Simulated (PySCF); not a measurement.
Spectra and structures to be paired. Theory: TDDFT wB97X-D/def2-SVPD, vertical, gas phase, core orbitals frozen in the response (PySCF 2.14.0, density-fitted response routines). Geometries: GFN2-xTB; one conformer of each isolated species. Triplets are in the Tamm–Dancoff approximation.

A. `CC(=O)[SiH2]N1C=CC1`
B. `CO[SiH2]n1cccc1`
C. `N#C[SiH]1CCOCC1`
D. `C1[Si@H](NCC=1)C(=O)C`

Lowest singlet levels (six at most, fewer where fewer were computed) with oscillator strengths:

1. 3.54 eV (f 0.001); 4.60 eV (f 0.022); 5.55 eV (f 0.002); 5.83 eV (f 0.028); 5.92 eV (f 0.164); 6.51 eV (f 0.027); T1 2.93 eV
2. 3.35 eV (f 0.001); 5.44 eV (f 0.008); 5.80 eV (f 0.041); 6.38 eV (f 0.014); 6.51 eV (f 0.039); 6.59 eV (f 0.002); T1 2.73 eV
3. 6.12 eV (f 0.041); 6.35 eV (f 0.014); 6.46 eV (f 0.061); 6.69 eV (f 0.089); 7.17 eV (f 0.029); 7.24 eV (f 0.065); T1 4.34 eV
4. 7.11 eV (f 0.000); 7.19 eV (f 0.006); 7.28 eV (f 0.007); 7.48 eV (f 0.026); 7.58 eV (f 0.005); 7.85 eV (f 0.019); T1 6.08 eV

Question: Match each spectrum to its molecule.

Answer: 1 = A, 2 = D, 3 = B, 4 = C.
- A: S1 at 3.54 eV, HOMO-1→LUMO (96%); S1 has the pattern of n→π* at C=O; HOMO -7.71 and LUMO 0.62 eV.
- B: S1 at 6.12 eV, HOMO→LUMO (76%), HOMO→LUMO+1 (13%); Löwdin shares by element: HOMO carbon 84% or more (atoms not listed hold the other 16%); LUMO silicon 32%, carbon 10% or more, hydrogen 9% or more, oxygen 9% (atoms not listed hold the other 39%); HOMO -8.07 and LUMO 1.91 eV.
- C: S1 at 7.11 eV, HOMO→LUMO (29%), HOMO-1→LUMO+1 (25%), HOMO-3→LUMO (17%); Löwdin shares by element: HOMO oxygen 54%, carbon 25% or more (atoms not listed hold the other 21%); LUMO carbon 31% or more, nitrogen 24%, silicon 22% (atoms not listed hold the other 23%); HOMO -9.68 and LUMO 1.39 eV; point group Cs, 1 of its 6 listed states under f = 0.0005.
- D: S1 at 3.35 eV, HOMO→LUMO (82%), HOMO-1→LUMO (10%); Löwdin shares by element: HOMO oxygen 35%, nitrogen 15%, carbon 15% or more, silicon 11% (atoms not listed hold the other 25%); LUMO carbon 39% or more, oxygen 29%, silicon 13% (atoms not listed hold the other 19%); HOMO -8.28 and LUMO 0.65 eV.

Run times: 4 timed runs behind this (TDDFT wB97X-D/def2-SVPD; inputs of 17 atoms) needed 1.7 to 2 min of wall time each, on one thread of Arm Neoverse N1. The hosts were shared with other jobs, which can slow a run.
